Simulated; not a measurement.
`[CH3][Ge]([OH])([F])[F]` → F₂ + `[CH3][Ge][OH]` at 400 K and 1 bar (germylene formation by 1,1-elimination).

Calculated with an electronic-structure code (gas phase, PBE0-D4/def2-TZVP geometries, no zero-point term in ΔE). CBS: MP2 limit from def2 TZ/QZ plus the TZ coupled-cluster correction, frozen cores. This one scheme is used for every species. For Ge outer-core shells are correlated without core-valence functions, which leaves a few kJ/mol of doubt a bond. Scalar relativity is left out up to krypton. One conformer a species, not always the lowest.

```
                  species  CCSD(T)/CBS energy (Eh)  H − E (kJ/mol)  S (J/(mol·K))
`[CH3][Ge]([OH])([F])[F]`              -2391.46120           179.4          391.4
                       F₂               -199.39789            18.5          211.0
          `[CH3][Ge][OH]`              -2191.75471           152.0          326.6
```

H − E and S are ideal-gas, rigid-rotor, harmonic terms from PBE0-D4/def2-TZVP, for one conformer and one mirror image of each species. 1 Eh = 2625.50 kJ/mol, R = 8.31446 J/(mol·K).

Question: By hand: ΔE, ΔH, ΔS and ΔG.

Answer: ΔE = (-199.39789) + (-2191.75471) − (-2391.46120) = 0.30860 Eh = 810.2 kJ/mol. Δ(H − E) = 18.5 + 152.0 − 179.4 = -8.9, so ΔH = 801.3 kJ/mol. ΔS = 211.0 + 326.6 − 391.4 = 146.2 J/(mol·K). ΔG = 801.3 − 400 × (146.2)/1000 = 742.8 kJ/mol.

Question: By hand: the equilibrium constant, and the temperature at which ΔG would vanish if ΔH and ΔS stayed fixed.

Answer: log₁₀ K = −ΔG/(RT ln 10) = -97.0. ΔG = 0 at ΔH/ΔS = 5481 K, far beyond where these terms or the molecules hold.

The number of gas molecules changes by +1, which sets the sign of ΔS. A doubt of 5 kJ/mol in ΔE shifts log₁₀ K by 0.7 here. Other conformers and mirror images would add mixing entropy, several J/(mol·K) or more a flexible species. These are equilibria of isolated gas molecules and say nothing of rates. Largest T1 diagnostic: 0.014 (customary marks: 0.02 for closed shells, 0.045 for open ones).

Wall times of runs on species here (2 to 9 atoms): PBE0-D4/def2-TZVP relaxation (3 runs), 1.4 to 56 s each; PBE0-D4/def2-TZVP vibrational analysis (3 runs), 1.4 s to 2.5 min each. They ran on 2 to 4 threads (processor not recorded). The program was a development build.
